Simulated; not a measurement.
The numbers below are computed, except where a source is named.
Problem. These are the eigenvalues of the occupied orbitals of an atom or ion with whole-number occupations (Ry). Code: a radial shooting solver on a logarithmic mesh with Libxc functionals. Model: scalar-relativistic Kohn-Sham, PBE, spin-polarised, spherical densities, finite nucleus; Fermi nuclear charge, rms radius of each element as measured or else 0.836 A^(1/3) + 0.57 fm.

orbital  eigenvalue
1s down   -8297.478
1s up     -8297.478
2s up     -1545.389
2s down   -1545.389
2p up     -1289.610
2p down   -1289.610
3s up     -388.9430
3s down   -388.9318
3p up     -317.6902
3p down   -317.6786
3d up     -254.6018
3d down   -254.5928
4s up     -98.59947
4s down   -98.59195
4p up     -75.29803
4p down   -75.29182
4d up     -51.41761
4d down   -51.41092
4f up     -25.97660
4f down   -25.96580
5s up     -21.96861
5s down   -21.93014
5p up     -14.82701
5p down   -14.77385
5d up      -7.20665
5d down    -7.13588
6s up      -3.72334
6s down    -3.63886
6p up      -2.00303
6p down    -1.93442
5f up      -0.53272
7s up      -0.52736
7s down    -0.50835
7d up      -0.05944

Which element is it, and in what charge state? The configuration may be excited. Open shells, if any, are filled with parallel spins first.

Solution. Z = 91, protactinium, charge 0: Pa in [Rn] 5f2 7s2 7d1. The list shows which subshells hold electrons but not how many an open one holds; the 1s level, -4148.7 hartree, gives Z - s = 91.1 by -(Z - s)^2/2, which with screening and relativity narrows Z to a few neighbours, and the depths of the outer levels then fix element, charge and occupations together.

Time and hardware: the run behind this needed 0.45 s on one thread (processor not recorded).
